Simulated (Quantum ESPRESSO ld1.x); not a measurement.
Results of a calculation; reference values are marked as such.
All-electron atom: At VII in [Xe] 4f14 5d10 6s1. Code: ld1.x of Quantum ESPRESSO 7.5. Model: Dirac Kohn-Sham, PBE, spin-unpolarised, spherical densities, point nucleus.

Unscreened Slater integrals over Kohn-Sham orbitals (eV). Large and small components are both included.

| integral | value |
|---|---|
| F0(6s1/2,6s1/2) | 14.082 |
| F0(6s1/2,5d5/2) | 16.341 |
| G2(6s1/2,5d5/2) | 3.3990 |
| F0(6s1/2,5d3/2) | 16.440 |
| G2(6s1/2,5d3/2) | 3.1221 |
| F0(6s1/2,5p3/2) | 16.931 |
| G1(6s1/2,5p3/2) | 1.6744 |
| F0(5d5/2,5d5/2) | 22.136 |
| F2(5d5/2,5d5/2) | 11.753 |
| F4(5d5/2,5d5/2) | 7.9464 |
| F0(5d5/2,5d3/2) | 22.449 |
| F2(5d5/2,5d3/2) | 11.903 |
| G2(5d5/2,5d3/2) | 11.880 |
| G4(5d5/2,5d3/2) | 8.0346 |
| F0(5d5/2,5p3/2) | 24.047 |
| F2(5d5/2,5p3/2) | 12.508 |
| G1(5d5/2,5p3/2) | 15.552 |
| G3(5d5/2,5p3/2) | 9.7585 |
| F0(5d3/2,5d3/2) | 22.778 |
| F2(5d3/2,5d3/2) | 12.083 |
| F0(5d3/2,5p3/2) | 24.472 |
| F2(5d3/2,5p3/2) | 12.840 |
| G1(5d3/2,5p3/2) | 16.152 |
| G3(5d3/2,5p3/2) | 10.139 |
| F0(5p3/2,5p3/2) | 26.688 |
| F2(5p3/2,5p3/2) | 14.427 |

Run time: the run behind this took 1.6 s of wall time on one thread (processor not recorded).
